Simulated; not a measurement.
C3H18Al3N3⁻, that is (H2Al-mu-NHMe)3 with one electron more. The state is a doublet with charge -1. Geometry PBE-D4/def2-SVP, that of the neutral singlet; atoms count from 1.

```xyz
27

Al   -0.706   -0.003   -2.040
H    -0.337    1.348   -2.828
H    -1.616   -1.151   -2.709
N    -1.547    0.513   -0.329
C    -2.684    1.439   -0.590
Al   -0.327    1.303    0.999
H    -1.199    1.747    2.278
H     0.627    2.347    0.228
N     0.830   -0.213    1.534
C     0.576   -0.709    2.916
Al    0.787   -1.747    0.294
H     2.091   -2.651    0.568
H    -0.703   -2.354    0.397
N     0.969   -0.898   -1.472
C     2.204   -0.078   -1.611
H    -1.928   -0.362    0.069
H    -3.405    1.014   -1.321
H    -2.294    2.385   -1.018
H    -3.235    1.686    0.342
H     1.793    0.160    1.510
H    -0.455   -1.109    2.979
H     0.665    0.101    3.668
H     1.275   -1.527    3.192
H     1.050   -1.699   -2.121
H     2.092    0.857   -1.026
H     3.102   -0.623   -1.245
H     2.377    0.223   -2.664
```

The highest occupied level of the charge -1 doublet lies above zero (up to 2.32 eV). By energy differences it is unbound by 1.09 eV (vertical, to the charge 0 singlet, at PBE0-D4/def2-TZVP) and held by the finite basis.

Question: Estimate the Mulliken populations from the PBE0/def2-TZVP orbitals of the program.

Answer: 
```
atom  charge (e)  spin (α − β)
 Al1        0.23          0.01
  H2       -0.15          0.00
  H3       -0.14         -0.01
  N4       -0.27         -0.02
  C5       -0.31         -0.05
 Al6       -0.29          0.54
  H7       -0.14         -0.01
  H8       -0.13         -0.02
  N9       -0.12         -0.13
 C10       -0.01         -0.31
Al11       -0.44          0.72
 H12       -0.13         -0.03
 H13       -0.15         -0.03
 N14       -0.19         -0.09
 C15       -0.36          0.04
 H16        0.24          0.00
 H17        0.13          0.00
 H18        0.14          0.01
 H19        0.14          0.00
 H20        0.13          0.12
 H21        0.08          0.05
 H22        0.05          0.09
 H23        0.10          0.04
 H24        0.18          0.06
 H25        0.16          0.01
 H26        0.14          0.00
 H27        0.11          0.00
```
Mulliken values and Mayer orders depend strongly on the basis.

Question: Where does the spin sit?

Answer: Summed by element: Al 1.27, H 0.29, N -0.24, C -0.32, of 1 unpaired in all. Largest on single atoms: Al11 0.72, Al6 0.54, C10 -0.31.

Question: And the Mayer bond orders between bonded heavy atoms (over 0.3)?

Answer: Al1–N4 0.73 (1.97 Å); Al1–N14 0.75 (1.98 Å); N4–C5 1.00 (1.49 Å); N4–Al6 0.66 (1.97 Å); Al6–N9 0.58 (1.98 Å); N9–C10 1.11 (1.49 Å); N9–Al11 0.47 (1.97 Å); Al11–N14 0.58 (1.97 Å); N14–C15 0.93 (1.49 Å). Values over 0.3 also appear between atoms too far apart for a bond (Al6–Al11 0.66 at 3.32 Å); they arise where an orbital or an unpaired electron spreads over both atoms.
